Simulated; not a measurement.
**Ligand exchange: C2H5FMg + BH2(OH) → C2H6MgO + BH2F**

Species: C2H5FMg `C[CH2][Mg][F]`, singlet; BH2(OH), singlet; C2H6MgO `C[CH2][Mg][OH]`, singlet; BH2F `BF`, singlet. The partners trade F for OH: Mg–F and B–OH bonds give way to Mg–OH and B–F.

Shapes, held fixed at every level: PBE0-D4/def2-TZVP. Programs: an electronic-structure code. The zero-point and thermal change to 298 K, harmonic and unscaled (PBE0-D4/def2-TZVP), is -4.5 kJ/mol.

Estimate ΔH(298 K) of this reaction.

The highest level, CCSD(T)/def2-TZVPP, gives ΔH(298 K) = +56.0 kJ/mol; the levels span +56.0 to +67.4. The column of differences is taken from that level and isn't an error. No measured value is set beside it here. Outer-core shells of Mg are correlated, in sets that cover them unevenly. Core time is wall time times threads, on shared x86 and Arm servers, and rough.

```
                level                   kind  ΔH(298 K) (kJ/mol)  less CCSD(T)/def2-TZVPP core time (sum over the molecules)
          HF/def2-SVP           Hartree–Fock               +58.7                     +2.7                                  –
    PBE-D4/def2-TZVPP                    GGA               +64.9                     +8.9                               15 s
 r2SCAN-D4/def2-TZVPP               meta-GGA               +58.9                     +2.9                               25 s
  BHLYP-D4/def2-TZVPP          global hybrid               +56.1                     +0.1                               16 s
r2SCAN0-D4/def2-TZVPP          global hybrid               +57.6                     +1.6                               23 s
    B2PLYP/def2-TZVPP          double hybrid               +58.1                     +2.1                               25 s
     CCSD(T)/def2-SVP  coupled cluster or CI               +67.4                    +11.4                               25 s
   CCSD(T)/def2-TZVPP  coupled cluster or CI               +56.0                      0.0                            7.9 min
```

Cost: 32 timed runs behind this (inputs of 4 to 10 atoms) took 0.2 s to 1.8 min of wall time each (median 2.3 s), on 2 to 4 threads of Arm Neoverse V1 (where recorded). Of these: PBE-D4/def2-TZVPP single point (4 runs), 0.4 to 2.9 s each; CCSD(T)/def2-SVP single point (4 runs), 0.2 to 4.8 s each; r2SCAN-D4/def2-TZVPP single point (4 runs), 0.7 to 4.5 s each; PBE0-D4/def2-TZVP vibrational analysis (4 runs), 2.1 s to 1.8 min each. The times give a sense of scale, and aren't a controlled comparison. Some hosts were shared, so the times are rough. The program was a development build.
